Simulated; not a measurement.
Reaction (formal exchange of groups at the Si–N bond): `N[SiH2][O][GeH3]` + CH₄ → `C[SiH2][O][GeH3]` + NH₃

Gas-phase electronic energies from the program, PBE0-D4/def2-TZVP geometries. CBS: MP2 limit from def2 TZ/QZ plus the TZ coupled-cluster correction, frozen cores. This one scheme is used for every species. Functionals use def2-TZVPP. For Ge outer-core shells are correlated without core-valence functions, which leaves a few kJ/mol of doubt a bond. Scalar relativity is left out up to krypton. Each species was taken in one conformer, which may not be the lowest.

```
          level  ΔE (kJ/mol)  difference from CCSD(T)/CBS
      r2SCAN-D4         65.5                          1.1
        ωB97X-V         64.8                          0.4
        ωB97M-V         65.3                          0.9
         B2PLYP         68.4                          4.0
            PBE         60.9                         -3.5
           PBE0         62.2                         -2.2
CCSD/def2-TZVPP         65.4                          1.0
  HF/def2-QZVPP         73.6                          9.2
   HF/CBS(def2)         73.7                          9.3
  MP2/CBS(def2)         66.5                          2.1
    CCSD(T)/CBS         64.4                            0
```

Largest T1 diagnostic among the species: 0.012.

In def2-TZVPP, CCSD(T) changes the Hartree–Fock value by −8.6 kJ/mol (the triples alone add −0.7 kJ/mol) and MP2 changes it by −6.5 kJ/mol.

CCSD(T)/CBS has its own doubt, a few kJ/mol and more with outer-core shells, so smaller differences from it don't rank the levels.

Wall-clock times of runs on species here (4 to 12 atoms): B97M-V/def2-TZVPP single point (3 runs), 1 to 11 s each; wB97X-V/def2-TZVPP single point (4 runs), 0.75 to 9 s each; PBE0-D4/def2-TZVP vibrational analysis (3 runs), 1.7 s to 2.5 min each; CCSD(T)/def2-TZVPP single point (4 runs), 0.55 s to 4 min each. They ran on 2 to 4 threads of AMD EPYC 7R13 or Arm Neoverse V2 (where recorded). Some hosts were shared, and the program was a development build.
